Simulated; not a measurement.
PBE against PBE0 for C2H9FSi2 (SMILES CC[SiH2][SiH2]F), multiplicity 1. Each level is taken at its own relaxed geometries (where no basis is named, def2-TZVP; DFT functionals carry a dispersion term only where D3 is named).

The structure compared is the lowest at PBE0 among those that both levels reach and that pass the checks made (modes over 15 cm⁻¹, clear bonding, no singlet with degenerate open orbitals and, where defined, T1 under 0.022 for singlets or 0.03 for open shells and <S²> within 0.1 of the pure value). Its geometry at PBE0:

```xyz
14

C     -2.3205    -0.1145     0.1934
C     -0.8906    -0.6140     0.0029
Si     0.3974     0.7586     0.0433
Si     2.5834    -0.0407    -0.2507
F      2.9338    -1.1141     0.8977
H     -2.6044     0.5928    -0.5899
H     -2.4404     0.3953     1.1525
H     -3.0369    -0.9398     0.1674
H     -0.6327    -1.3417     0.7795
H     -0.7942    -1.1436    -0.9509
H      0.3200     1.5022     1.3338
H      0.1462     1.7407    -1.0533
H      3.5916     1.0496    -0.1662
H      2.7471    -0.7308    -1.5594
```
Charge 0, spin multiplicity 1.

| quantity | PBE | PBE0 | PBE − PBE0 |
|---|---|---|---|
| mean C–C bond (Å) | 1.536 | 1.527 | +0.009 |
| mean C–H bond (Å) | 1.101 | 1.094 | +0.007 |
| mean C–Si bond (Å) | 1.896 | 1.883 | +0.013 |
| mean F–Si bond (Å) | 1.630 | 1.611 | +0.020 |
| mean Si–H bond (Å) | 1.500 | 1.490 | +0.010 |
| mean Si–Si bond (Å) | 2.355 | 2.346 | +0.009 |
| highest mode (cm⁻¹) | 3039 | 3122 | -83 |
| harmonic zero-point energy (kcal/mol) | 62.34 | 64.30 | -1.97 |

The ab initio and DFT runs are restricted. Only some starts were tried; other isomers or loose complexes may lie lower. Modes are matched by rank, not by symmetry. 

PBE0 is itself an approximate functional, so these are differences between two approximations. Differences are taken before rounding.
Bonds are judged by distance (1.2 times the sum of covalent radii, 1.32 for bridging hydrogen, 1.5 where pieces are held stiffly; atoms across a flat four-ring of two O, N, S or halogen bridges, and doubly bridged s-block atoms, are not joined).
